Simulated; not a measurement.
CH4F2Si, SMILES `FC(F)[SiH3]`. Total charge 0; spin multiplicity 1.

```xyz
8

F    -0.3307   -1.8623    0.2461
C     0.5176   -0.8026    0.0934
F     1.2259   -1.0100   -1.0561
Si   -0.4831    0.8311   -0.0335
H     1.2319   -0.8366    0.9250
H    -1.2417    1.0051    1.2296
H    -1.3983    0.7283   -1.1940
H     0.4785    1.9470   -0.2105
```

(1) What are the harmonic wavenumbers in cm⁻¹ at PBE0-D4/def2-TZVP (finite differences of forces, unscaled)? (Best estimate.)

(2) Is this a minimum?

(3) Give the ideal-gas thermochemistry at 298.15 K and 1 bar (rigid rotor, harmonic oscillator; point group Cs, symmetry number 1).

Results:

(1) Computed: 125, 210, 290, 479, 591, 623, 764, 901, 932, 938, 1074, 1128, 1340, 1359, 2241, 2252, 2263, 3045.

(2) Yes, all 18 modes are real.

(3) Zero-point energy 123.0 kJ/mol; H(298) − E = 139.5 kJ/mol; entropy 307.6 J/(mol·K), of which translation 163.8, rotation 106.4, vibration 37.3; G(298) − E = 47.8 kJ/mol.

Wall-clock times of runs on this molecule (8 atoms): PBE0-D4/def2-TZVP relaxation, 16 s; PBE0-D4/def2-TZVP vibrational analysis, 77 s. They ran on 2 threads of AMD EPYC 7B13. The hosts were shared with other jobs. The program was a development build.
